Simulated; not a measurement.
Harmonic frequencies (cm⁻¹) at PBE0-D4/def2-TZVP from the program: 82, 112, 147, 250, 258, 389, 472, 566, 574, 639, 737, 742, 2015, 2158, 3461.

Task: Which molecule is it?
A. `F[C](F)(F)[SnH3]`
B. `C#[C][SnH]([F])[Cl]`
C. `[CH3][Sn]([F])([F])[F]`
D. `C#[C][Sn]([F])([F])[F]`

Result: B.

Wall times of runs on species here: PBE0-D4/def2-TZVP vibrational analysis (4 runs), 86 s to 1.8 min each. They ran on 4 threads of various Arm Neoverse and Intel Xeon processors (where recorded). Some shared hosts; development build.
